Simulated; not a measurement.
Ge II, configuration [Ar] 3d10 4s1.5 4p1 4d0.5 (fractional occupations, a model configuration). Method: scalar-relativistic Kohn-Sham, r2SCAN, spin-polarised, spherical densities, finite nucleus; open shells are filled with parallel spins first; meta-GGA in the generalised Kohn-Sham scheme; Fermi nuclear charge, rms radius 4.0742 fm; computed with a radial shooting solver on a logarithmic mesh with Libxc functionals.

Local quantities along the radius. ELF = 1/(1 + alpha^2) is the electron localisation function; alpha = (tau - tau_W)/tau_unif compares the Pauli kinetic energy density with that of the uniform gas (summed over spins); 4 pi r^2 rho is in e/bohr; -r V(r) is the screened charge that the Kohn-Sham potential of spin up presents (atomic units); r v_xc is r times the local exchange-correlation potential of spin up (hartree bohr, multiplicative part alone). tau is taken from the large components.

| r (bohr) | ELF | alpha | 4 pi r^2 rho | -r V(r) | r v_xc |
|---|---|---|---|---|---|
| 0.00379 | 1.000 | 0.02016 | 3.630 | 31.56 | -0.1534 |
| 0.004412 | 1.000 | 0.02111 | 4.688 | 31.48 | -0.1707 |
| 0.005095 | 1.000 | 0.02226 | 5.938 | 31.39 | -0.1892 |
| 0.005931 | 0.999 | 0.02383 | 7.565 | 31.29 | -0.2111 |
| 0.00685 | 0.999 | 0.02575 | 9.439 | 31.17 | -0.2343 |
| 0.007975 | 0.999 | 0.02835 | 11.81 | 31.03 | -0.2613 |
| 0.00921 | 0.999 | 0.03157 | 14.44 | 30.87 | -0.2895 |
| 0.01064 | 0.999 | 0.03580 | 17.44 | 30.69 | -0.3201 |
| 0.01238 | 0.998 | 0.04179 | 20.97 | 30.47 | -0.3549 |
| 0.0143 | 0.998 | 0.04956 | 24.57 | 30.23 | -0.3900 |
| 0.01665 | 0.996 | 0.06108 | 28.46 | 29.95 | -0.4291 |
| 0.01923 | 0.994 | 0.07679 | 32.01 | 29.64 | -0.4678 |
| 0.0222 | 0.990 | 0.09987 | 35.16 | 29.30 | -0.5077 |
| 0.02585 | 0.982 | 0.1372 | 37.70 | 28.89 | -0.5513 |
| 0.02985 | 0.964 | 0.1929 | 39.09 | 28.46 | -0.5944 |
| 0.03475 | 0.923 | 0.2882 | 39.27 | 27.95 | -0.6396 |
| 0.04014 | 0.841 | 0.4349 | 38.23 | 27.41 | -0.6679 |
| 0.04635 | 0.694 | 0.6642 | 36.30 | 26.75 | -0.6429 |
| 0.05396 | 0.496 | 1.009 | 33.92 | 25.94 | -0.5600 |
| 0.06232 | 0.349 | 1.365 | 32.18 | 25.18 | -0.5578 |
| 0.07255 | 0.289 | 1.568 | 31.78 | 24.37 | -0.6352 |
| 0.08378 | 0.324 | 1.446 | 33.30 | 23.51 | -0.6919 |
| 0.09754 | 0.449 | 1.107 | 36.81 | 22.55 | -0.7794 |
| 0.1126 | 0.607 | 0.8040 | 41.02 | 21.61 | -0.9123 |
| 0.1301 | 0.731 | 0.6072 | 44.58 | 20.55 | -0.9869 |
| 0.1514 | 0.793 | 0.5105 | 45.82 | 19.33 | -1.024 |
| 0.1749 | 0.791 | 0.5140 | 43.58 | 18.15 | -1.060 |
| 0.2036 | 0.704 | 0.6483 | 37.93 | 16.85 | -1.059 |
| 0.2352 | 0.508 | 0.9835 | 31.17 | 15.45 | -0.9176 |
| 0.2716 | 0.296 | 1.541 | 25.48 | 14.08 | -0.8303 |
| 0.3162 | 0.225 | 1.854 | 22.74 | 12.77 | -0.9289 |
| 0.3651 | 0.320 | 1.457 | 23.60 | 11.41 | -0.9496 |
| 0.4251 | 0.539 | 0.9240 | 26.54 | 10.21 | -1.218 |
| 0.4909 | 0.700 | 0.6550 | 28.69 | 8.967 | -1.337 |
| 0.5715 | 0.768 | 0.5496 | 28.17 | 7.661 | -1.357 |
| 0.66 | 0.768 | 0.5495 | 24.70 | 6.558 | -1.346 |
| 0.7622 | 0.716 | 0.6302 | 19.38 | 5.620 | -1.308 |
| 0.8874 | 0.593 | 0.8278 | 13.43 | 4.731 | -1.166 |
| 1.025 | 0.420 | 1.175 | 8.760 | 3.980 | -0.9588 |
| 1.193 | 0.253 | 1.716 | 5.392 | 3.445 | -0.8710 |
| 1.378 | 0.184 | 2.106 | 3.536 | 3.072 | -0.8394 |
| 1.591 | 0.211 | 1.933 | 2.535 | 2.874 | -0.9255 |
| 1.852 | 0.350 | 1.363 | 1.933 | 2.683 | -0.9823 |
| 2.139 | 0.500 | 1.000 | 1.504 | 2.445 | -0.9341 |
| 2.491 | 0.542 | 0.9184 | 1.087 | 2.253 | -0.8981 |
| 2.876 | 0.427 | 1.158 | 0.7342 | 1.988 | -0.7407 |
| 3.322 | 0.218 | 1.892 | 0.4576 | 1.710 | -0.5401 |
| 3.867 | 0.080 | 3.402 | 0.2673 | 1.625 | -0.5130 |
| 4.466 | 0.038 | 5.050 | 0.1666 | 1.570 | -0.4971 |
| 5.199 | 0.026 | 6.146 | 0.1088 | 1.512 | -0.4681 |
| 6.004 | 0.021 | 6.787 | 0.07397 | 1.467 | -0.4424 |
| 6.99 | 0.015 | 7.982 | 0.04566 | 1.419 | -0.4070 |
| 8.073 | 0.009 | 10.54 | 0.02496 | 1.360 | -0.3555 |
| 9.323 | 0.004 | 16.12 | 0.01122 | 1.288 | -0.2863 |
| 10.85 | 0.001 | 30.18 | 0.003736 | 1.204 | -0.2035 |
| 12.53 | 0.000 | 65.92 | 0.001001 | 1.129 | -0.1289 |
| 14.59 | 0.000 | 187.1 | 0.0001797 | 1.067 | -0.06701 |

On this mesh the ELF has minima near r = 0.073, 0.32, 1.4 bohr, which separate the shells, and maxima near 0.15 (0.79), 0.66 (0.77), 2.5 (0.54).

Time and hardware: the calculation behind this took 0.18 s of wall time on one thread of Arm Neoverse V2. The host was shared with other jobs.
